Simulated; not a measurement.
Calculated with an electronic-structure code (gas phase, PBE0-D4/def2-TZVP geometries, no zero-point term in ΔE). CBS: MP2 limit from def2 TZ/QZ plus the TZ coupled-cluster correction, frozen cores. DFT in def2-TZVPP. def2 core potentials past Kr. For Te outer-core shells are correlated without core-valence functions, which leaves a few kJ/mol of doubt a bond. One conformer a species, not always the lowest.

Consider the ligand exchange at the Si–S bond: `CC(F)S[SiH3]` + `[CH3][AlH][TeH]` → `[CH3][AlH][Te][SiH3]` + `CC(F)S`.

`CC(F)S[SiH3]`:

```xyz
12

C    -0.534   -1.474   -0.449
C    -0.335   -0.786    0.874
F    -1.422    0.025    1.130
S     1.214    0.165    1.005
Si    0.813    1.837   -0.266
H    -0.574   -0.751   -1.264
H    -1.472   -2.035   -0.430
H     0.289   -2.165   -0.637
H    -0.272   -1.510    1.691
H    -0.263    2.701    0.273
H     0.457    1.421   -1.647
H     2.101    2.572   -0.280
```

`[CH3][AlH][TeH]`:

```xyz
8

C    -0.784    1.219    0.039
Al    0.558   -0.190    0.119
Te   -0.107   -2.531   -0.579
H    -0.933    1.662    1.030
H    -1.753    0.866   -0.321
H    -0.451    2.027   -0.620
H     2.050    0.042    0.599
H     1.420   -3.095   -0.266
```

`[CH3][AlH][Te][SiH3]`:

```xyz
11

C     0.166   -0.093    1.757
Al   -0.489    1.473    0.801
Te   -0.703    1.547   -1.721
Si    0.138   -0.782   -2.016
H     1.090    0.158    2.290
H    -0.562   -0.398    2.515
H     0.371   -0.954    1.119
H    -0.928    2.802    1.544
H    -0.735   -1.761   -1.319
H     0.129   -1.068   -3.472
H     1.523   -0.924   -1.498
```

`CC(F)S`:

Z-matrix (Å, degrees):
```
C
C 1 1.506
H 1 1.090 2 110.4
H 1 1.092 2 110.3 3 120.3
H 1 1.092 2 109.7 3 -120.3
F 2 1.384 1 108.6 3 176.4
S 2 1.800 1 114.3 3 -59.2
H 2 1.094 1 111.4 3 58.9
H 7 1.344 2 96.1 1 -45.3
```

```json
{"level": "r2SCAN-D4", "ΔE (kJ/mol)": "-11.2"}
{"level": "ωB97X-V", "ΔE (kJ/mol)": "-10.7"}
{"level": "HF/def2-QZVPP", "ΔE (kJ/mol)": "-10.3"}
{"level": "CCSD/CBS(def2)", "ΔE (kJ/mol)": "-13.9"}
```

Question: What does CCSD(T)/CBS give? (Estimate.)

Answer: the program gave: -14.3 kJ/mol. The listed levels differ from it by 3.1, 3.6, 4.0, 0.4 kJ/mol.

Largest T1 diagnostic among the species: 0.011.

CCSD(T)/CBS has its own doubt, a few kJ/mol and more with outer-core shells, so smaller differences from it don't rank the levels.

Wall times of runs on species here (8 to 12 atoms): PBE0-D4/def2-TZVPP single point (4 runs), 3.1 to 7 s each on 2 to 4 threads; r2SCAN-D4/def2-TZVPP single point (4 runs), 5.5 to 10 s each on 2 to 4 threads; wB97X-V/def2-TZVPP single point (4 runs), 9 to 14 s each on 2 to 4 threads; PBE0-D4/def2-TZVP relaxation (4 runs), 31 to 74 s each on 2 to 4 threads; PBE0-D4/def2-TZVP vibrational analysis (2 runs), 1.9 to 4.3 min each on 2 threads; CCSD(T)/def2-TZVPP single point (4 runs), 86 s to 4.6 min each on 2 to 4 threads. They ran on various Arm Neoverse and Intel Xeon processors. The hosts were shared, so the times are rough. The program was a development build.
